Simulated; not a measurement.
Program: an electronic-structure code.

input.yaml

```yaml
crystal:
  periodic: [false, false, false]
  atoms:
    - { symbol: B, position_ang: [-0.4736, 1.359627, -0.023416] }
    - { symbol: C, position_ang: [0.310156, -0.004725, -0.049068] }
    - { symbol: "N", position_ang: [1.603319, 0.067822, -0.236014] }
    - { symbol: "N", position_ang: [-0.424782, -1.160478, 0.118772] }
    - { symbol: H, position_ang: [-1.683146, 1.375943, 0.144009] }
    - { symbol: H, position_ang: [0.136583, 2.39434, -0.170854] }
    - { symbol: H, position_ang: [2.025454, -0.885227, -0.237227] }
    - { symbol: H, position_ang: [-1.425919, -1.114595, 0.296428] }
    - { symbol: H, position_ang: [0.020434, -2.079007, 0.140272] }
magnetization:
  spin_polarized: true
  initial_magnetization: 1
basis:
  gaussian: { orbitals: def2-SVP }
hamiltonian:
  xc: pbe
neb:
  order_check: false
  images: 5
  f_tol: 0.03
  max_iterations: 8
  initial_path: linear
  final_atoms:
    - { symbol: B, position_ang: [-0.3333583, 1.22498874, -0.03930496] }
    - { symbol: C, position_ang: [0.27911877, -0.22124108, -0.03893262] }
    - { symbol: "N", position_ang: [1.55942065, -0.45576973, -0.1994891] }
    - { symbol: "N", position_ang: [-0.5819515, -1.28224095, 0.11567889] }
    - { symbol: H, position_ang: [-1.52945351, 1.41956157, 0.09919873] }
    - { symbol: H, position_ang: [0.41203269, 2.17571406, -0.17667295] }
    - { symbol: H, position_ang: [2.03746457, 0.4500929, -0.31844547] }
    - { symbol: H, position_ang: [-1.55673208, -1.13102335, 0.35869741] }
    - { symbol: H, position_ang: [-0.19804229, -2.22638215, 0.18217207] }
```

Run as:

```bash
$ dft run input.yaml --threads 1 --pin off --max-ram 2048MiB --backend cpu --events-out ev --progress --plain --runs-dir out
```

Question: Does this input run?

Answer: The input was rejected before any iteration.

```
Error: a molecule whose nuclei and cores have a total charge of 30 cannot have a net charge of 0 together with 1 unpaired electrons
```

Cost: the PBE/def2-SVP path search behind this (9 atoms in its input) lasted 0.05 s of wall time on one thread of Intel Xeon Platinum 8259CL (Skylake/Cascade Lake), with a peak memory of 0.053 GiB. The host was shared with other jobs. The program was a development build.
